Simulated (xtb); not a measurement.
Intended: CH₃S, charge -1, singlet, geometry from GFN2-xTB, atoms displaced at random by about 0.06 Å a coordinate, xtb with GFN2-xTB.

The xtb input:
```
$ xtb mol.xyz --gfn 2 --chrg -1 --uhf 0 --ohess --alpb cchl3 --json

# file mol.xyz
5

C      0.03288673     1.07158249     0.01517266
S     -0.06505697    -0.67541264     0.05134064
H     -1.07912346     1.49993408    -0.06468482
H      0.39276599     1.43097548     0.98599782
H      0.56869812     1.58739151    -0.90642955
```

Output, abridged:

```
   ID    Z sym.   atoms
    1    6 C      1
    2   16 S      2
    3    1 H      3-5

           -------------------------------------------------
          |                Calculation Setup                |
           -------------------------------------------------

########################################################################
[ERROR] Program stopped due to fatal error
-2- Could not setup defaults
-1- solv_model_loadInternalParam: solvent: 'cchl3' is not parametrized
########################################################################
```

What went wrong, and how is it mended?

The solvent name is misspelt. The program stops before any SCF cycle: `-1- solv_model_loadInternalParam: solvent: 'cchl3' is not parametrized`. Mend: a solvent from the ALPB list, or none as in the mended run.
```diff
-$ xtb mol.xyz --gfn 2 --chrg -1 --uhf 0 --ohess --alpb cchl3 --json
+$ xtb mol.xyz --gfn 2 --chrg -1 --uhf 0 --ohess --json
```
The mended run converges to -7.10326 Eh.
